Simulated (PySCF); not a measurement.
Geometry (Å), X unknown:
```tsv
atom	x	y	z
B1	0.55	0.80	-1.57
X2	0.46	0.69	0.52
C3	0.96	-1.18	0.80
C4	-1.45	0.47	0.79
H5	0.49	-1.78	0.03
H6	0.65	-1.50	1.79
H7	2.04	-1.25	0.70
H8	-1.84	-0.21	0.03
H9	-1.65	0.08	1.79
H10	-1.92	1.44	0.67
H11	1.71	0.72	-1.81
H12	0.08	1.86	-1.82
H13	-0.10	-0.13	-1.93
```

Total charge 0, multiplicity 1, GFN2-xTB geometry.

GIAO shieldings of the other atoms, PBE0, dyall-v2z on X and pcJ-1 elsewhere, two-component X2C with screened spin–orbit coupling, gas phase (PySCF).

| atoms | spin-free (ppm) | with spin–orbit (ppm) |
| --- | --- | --- |
| C3/C4 | 158.6 | 166.9 |
| B1 | 123.5 | 125.4 |
| H5/H6/H7/H8/H9/H10 | 29.85 | 29.69 |
| H11/H12/H13 | 29.85 | 29.56 |

The difference holds spin–orbit coupling.

Question: What is X, and roughly what is its own shielding with spin–orbit coupling?

Answer: X is selenium (Se); σ = 1888 ppm at X2. The compound is `[H]B([H])([H])<-[Se](C)C`, C2H9BSe.

Cost: of two timed runs behind this (PBE0/pcJ-1 Se:dyall-v2z NMR shielding; inputs of 13 atoms), the shorter took 55 s of wall time and the longer 2.9 min, on one thread of Intel Xeon Platinum 8488C. The hosts were shared with other jobs, which can slow a run.
